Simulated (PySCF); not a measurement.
Radial density of Fr(79+) (francium, charge +79)

PW91, [He] 2s2 2p4, high-spin 3P determinant. Computed with PySCF 2.14 in an uncontracted even-tempered set (18 s from 62 bohr⁻², ratio 2.2; 13 p from 80 bohr⁻², ratio 2.2; 5 d from 310 bohr⁻², ratio 2.4; 5 f from 460 bohr⁻², ratio 2.4; 4 g from 690 bohr⁻², ratio 2.4), with scalar relativity by spin-free X2C-1e.

```csv
r (bohr),4πr²ρ (e/bohr),4πr²(ρα − ρβ)
0.0128,107.4,6.1395
0.0215,78.99,17.9201
0.0362,96.19,32.7406
0.0610,85.47,26.4800
0.103,17.72,5.3419
0.172,0.3169,0.1023
0.290,0.0001215,0.0000
```

Densities and radii are taken from the X2C orbitals without a picture-change correction, which distorts them close to the nucleus.

Spin-orbit coupling is strong in this species (close to jj coupling), so the high-spin LS determinant is a model state, not a physical level.
